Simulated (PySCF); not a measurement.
cis-Sn(NCMe)2F4, C4H6F4N2Sn.
SMILES: `CC#[N]->[Sn]([F])([F])([F])([F])<-[N]#CC`

The closed-shell ground state was solved at several levels (PySCF, density fitting, gas phase). Isolated species at its PBE0-D3(BJ)/def2-SVP geometry, gas phase. Atoms past krypton carry effective core potentials; spin–orbit coupling is left out.

| level | basis functions | total energy (Eh) | HOMO (eV) | LUMO (eV) | gap (eV) | dipole (D) |
| --- | --- | --- | --- | --- | --- | --- |
| wB97X-D/pcSseg-1 (def2-TZVP on Sn) | 250 | -879.1476 | -11.68 | 0.29 | 11.97 | 6.67 |
| wB97X-D/def2-SVPD | 292 | -878.7041 | -11.84 | 0.15 | 11.99 | 6.87 |

Estimate the row for PBE0/pcSseg-1 (def2-TZVP on Sn), a basis of 250 functions; the other rows only guide the guess.

Total energy -878.5926 Eh, HOMO -9.68 eV, LUMO -1.48 eV, gap 8.20 eV, dipole 6.64 D.

Over all these levels, which gives the widest orbital gap and which the narrowest?

wB97X-D/def2-SVPD (range-separated hybrid) has the widest, 11.99 eV, and PBE0/pcSseg-1 (def2-TZVP on Sn) (global hybrid, 25 % exact exchange) the narrowest, 8.20 eV. Functional and basis both differ between the two, so the spread mixes both effects.

How far do the dipole and the HOMO energy spread over the levels?

The dipole runs from 6.64 to 6.87 D (mean 6.72 D) and the HOMO from -11.84 to -9.68 eV.

Note: wB97X-D ran without an empirical dispersion term, which enters the total energy and its gradient alone.

Wall time of the runs with 17 atoms in the input: wB97X-D/pcSseg-1 Sn:def2-TZVP NMR shielding, 2.5 min; PBE0/pcSseg-1 Sn:def2-TZVP NMR shielding, 2.8 min; TDDFT wB97X-D/def2-SVPD, 5.2 min. They ran on one thread of AMD EPYC. This isn't a like-for-like benchmark. The hosts were shared with other jobs.
